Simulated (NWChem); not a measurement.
```csv
,SMILES,formula,geometry optimised at
A,[Br][AlH][Br],AlHBr2,PBE0/def2-SVP
B,[NH2][Y]([NH2])[NH2],YN3H6,PBE0/def2-SVP
C,[Cl][Pb][OH],"PbHOCl, singlet",PBE-D3(BJ)/def2-SVP
D,C#C[Si@@H](C)N,C3H7NSi,PBE-D3(BJ)/def2-SVP
```

Q: Rank by dipole moment, lowest first, as NWChem gives it at Hartree-Fock/def2-TZVPP; def2 core potentials past Kr. Flexible species stand in one conformer each, which need not be the lowest.

A: B (0.00 D), D (0.75 D), A (1.05 D), C (6.14 D)
